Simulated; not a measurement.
Reactions of `[OH][Ti]([SH])([Cl])[Cl]`.

Isolated molecules relaxed with PBE0-D4/def2-TZVP; ΔE leaves out vibrations. CCSD(T)/CBS is the MP2 limit (def2-TZVPP, def2-QZVPP) plus CCSD(T) − MP2 in def2-TZVPP, frozen cores. DFT in def2-TZVPP. def2 core potentials past Kr. For Ge, Mo, Sn, Ti outer-core shells are correlated without core-valence functions, which leaves a few kJ/mol of doubt a bond. Scalar relativity is left out up to krypton. One conformer a species, not always the lowest.

```json
{"reaction": "`[OH][Ti]([SH])([Cl])[Cl]` + `CC1=CC(C(F)(F)F)=[O+][Ti-]([F])([F])([Cl])[O]1` → `CC1=CC(C(F)(F)F)=[O+][Ti-]([OH])([Cl])([Cl])[O]1` + `[F][Ti]([F])([SH])[Cl]`", "r2SCAN-D4 (kJ/mol)": "15", "CCSD/CBS(def2) (kJ/mol)": "19", "PBE0-D4 (kJ/mol)": "16", "B2PLYP (kJ/mol)": "18"}
{"reaction": "`[OH][Ti]([SH])([Cl])[Cl]` + `CSCN` → `[CH3][Ti]([OH])([Cl])[Cl]` + `NCSS`", "r2SCAN-D4 (kJ/mol)": "95", "CCSD/CBS(def2) (kJ/mol)": "78", "PBE0-D4 (kJ/mol)": "90", "B2PLYP (kJ/mol)": "102"}
{"reaction": "`[OH][Ti]([SH])([Cl])[Cl]` + `FB(F)O[SiH3]` → `[F][Ti]([SH])([Cl])[Cl]` + `OB(F)O[SiH3]`", "r2SCAN-D4 (kJ/mol)": "-24", "CCSD/CBS(def2) (kJ/mol)": "-14", "PBE0-D4 (kJ/mol)": "-21", "B2PLYP (kJ/mol)": "-18"}
{"reaction": "`[OH][Ti]([SH])([Cl])[Cl]` + `C[O][SnH2][F]` → `C[O][Ti]([SH])([Cl])[Cl]` + `[OH][SnH2][F]`", "r2SCAN-D4 (kJ/mol)": "-28", "CCSD/CBS(def2) (kJ/mol)": "-27", "PBE0-D4 (kJ/mol)": "-28", "B2PLYP (kJ/mol)": "-32"}
{"reaction": "`[OH][Ti]([SH])([Cl])[Cl]` + `[CH3][Mo]([F])(=[S])=[S]` → `[OH][Ti]([F])([SH])[Cl]` + `[CH3][Mo](=[S])(=[S])[Cl]`", "r2SCAN-D4 (kJ/mol)": "-26", "CCSD/CBS(def2) (kJ/mol)": "-33", "PBE0-D4 (kJ/mol)": "-30", "B2PLYP (kJ/mol)": "-31"}
{"reaction": "`[OH][Ti]([SH])([Cl])[Cl]` + `CSBO` → `[OH][Ti]([OH])([Cl])[Cl]` + `CSBS`", "r2SCAN-D4 (kJ/mol)": "7", "CCSD/CBS(def2) (kJ/mol)": "5", "PBE0-D4 (kJ/mol)": "8", "B2PLYP (kJ/mol)": "15"}
{"reaction": "`[OH][Ti]([SH])([Cl])[Cl]` + `FB1N[SiH2]1` → `[OH][Ti]([F])([Cl])[Cl]` + `SB1N[SiH2]1`", "r2SCAN-D4 (kJ/mol)": "-23", "CCSD/CBS(def2) (kJ/mol)": "-17", "PBE0-D4 (kJ/mol)": "-21", "B2PLYP (kJ/mol)": "-12"}
{"reaction": "`[OH][Ti]([SH])([Cl])[Cl]` + `[F][GeH2][SiH2]S` → `[SH][Ti]([SH])([Cl])[Cl]` + `O[SiH2][GeH2][F]`", "r2SCAN-D4 (kJ/mol)": "9", "CCSD/CBS(def2) (kJ/mol)": "12", "PBE0-D4 (kJ/mol)": "14", "B2PLYP (kJ/mol)": "0"}
{"reaction": "`[OH][Ti]([SH])([Cl])[Cl]` + `[Cl][Al]1[CH2][SiH2]1` → `[OH][Ti]([Cl])([Cl])[Cl]` + `[SH][Al]1[CH2][SiH2]1`", "r2SCAN-D4 (kJ/mol)": "-10", "CCSD/CBS(def2) (kJ/mol)": "-7", "PBE0-D4 (kJ/mol)": "-10", "B2PLYP (kJ/mol)": "-6"}
{"reaction": "`[OH][Ti]([SH])([Cl])[Cl]` + `C[SiH2]SSC` → `C[S][Ti]([OH])([Cl])[Cl]` + `C[SiH2]SS`", "r2SCAN-D4 (kJ/mol)": "14", "CCSD/CBS(def2) (kJ/mol)": "12", "PBE0-D4 (kJ/mol)": "14", "B2PLYP (kJ/mol)": "11"}
```

(1) Give the CCSD(T)/CBS values in the same order. (An estimate is asked.)

Largest T1 diagnostic: 0.027, for `[SH][Ti]([SH])([Cl])[Cl]`, so its coupled-cluster energy is less sure.

Answers

(1) The program gave: 18, 90, -14, -29, -30, 12, -11, 5, -6, 11 kJ/mol.

Wall-clock times of runs on species here (6 to 19 atoms): PBE0-D4/def2-TZVPP single point (31 runs), 1.6 to 8.5 s each on 2 to 11 threads, plus one NVIDIA H100 GPU for 5 of the runs; r2SCAN-D4/def2-TZVPP single point (31 runs), 2.3 to 11 s each on 2 to 11 threads, plus one NVIDIA H100 GPU for 5 of the runs; MP2/def2-QZVPP single point (31 runs), 4.6 to 42 s each on 2 to 11 threads, plus one NVIDIA H100 GPU for 6 of the runs; PBE0-D4/def2-TZVP relaxation (31 runs), 12 s to 2.7 min each on 2 to 11 threads, plus one NVIDIA H100 GPU for 6 of the runs; CCSD(T)/def2-TZVPP single point (31 runs), 4.6 s to 7.9 min each on 2 to 11 threads, plus one NVIDIA H100 GPU for 7 of the runs; PBE0-D4/def2-TZVP vibrational analysis (24 runs), 45 s to 4.2 min each on 2 to 4 threads, plus one NVIDIA H100 GPU for one of the runs. They ran on various AMD EPYC, Arm Neoverse and Intel Xeon processors (where recorded). Some hosts and some GPUs were shared, and the program was a development build.
